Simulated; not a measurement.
Results of a calculation; reference values are marked as such.
Species: Ho3+. Configuration: [Xe] 4f10. Level of theory: Dirac Kohn-Sham, PBE, spin-unpolarised, spherical densities, finite nucleus; open shells are shared between the two j in proportion to 2j + 1; Fermi nuclear charge, rms radius 5.2022 fm (a radial shooting solver on a logarithmic mesh with Libxc functionals).

Radial electron density D(r) = 4 pi r^2 rho(r):

| r (bohr) | D(r) (e/bohr) |
|---|---|
| 0.001339 | 8.073 |
| 0.001786 | 12.57 |
| 0.002383 | 19.18 |
| 0.003204 | 28.80 |
| 0.004273 | 41.24 |
| 0.005699 | 56.34 |
| 0.007662 | 72.77 |
| 0.01022 | 86.09 |
| 0.01363 | 92.43 |
| 0.01818 | 89.82 |
| 0.02444 | 82.89 |
| 0.0326 | 84.07 |
| 0.04348 | 100.3 |
| 0.05845 | 118.3 |
| 0.07796 | 112.8 |
| 0.104 | 93.37 |
| 0.1398 | 96.84 |
| 0.1865 | 106.4 |
| 0.2487 | 76.49 |
| 0.3344 | 48.03 |
| 0.446 | 55.97 |
| 0.5948 | 48.99 |
| 0.7997 | 25.74 |
| 1.067 | 14.73 |
| 1.423 | 9.185 |
| 1.913 | 3.536 |
| 2.551 | 0.7046 |
| 3.402 | 0.06214 |
| 4.574 | 0.001739 |

D(r) has 4 maxima, at r = 0.0144, 0.0638, 0.178, 0.483 bohr, and minima at 0.0278, 0.116, 0.345 bohr, inside which lie 2.02, 11.15, 29.52 electrons.

Cost: the calculation behind this took 0.31 s of wall time on one thread (processor not recorded).
